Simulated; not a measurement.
Cartesian coordinates (Å):
```xyz
10

O     -1.4155     0.7485    -0.7716
C     -1.2004    -0.2482     0.1933
O      0.0500    -0.1273     0.8267
Si     1.4893    -0.1327     0.0033
H     -1.4709     1.6027    -0.3263
H     -1.9527    -0.2143     0.9856
H     -1.2690    -1.1952    -0.3480
H      1.7827     1.1813    -0.6123
H      1.4623    -1.1699    -1.0572
H      2.5242    -0.4449     1.0099
```
Charge +1, spin multiplicity 2.

These are frozen-core CCSD(T)/cc-pVTZ // B3LYP-D3(BJ)/def2-TZVP values and carry that method's errors. The geometry is that of the parent before the electron was removed.

The HF energy is -479.76832 Ha and the MP2 correlation energy is -0.71984 Ha.

**Question.** Estimate the CCSD correlation energy, the (T) correction, the total energy and the T1 diagnostic.

**Answer.** 
```yaml
CCSD correlation energy: -0.77373 Ha
"(T) correction": -0.02902 Ha
CCSD(T) total energy: -480.57107 Ha
T1 diagnostic: 0.046
```
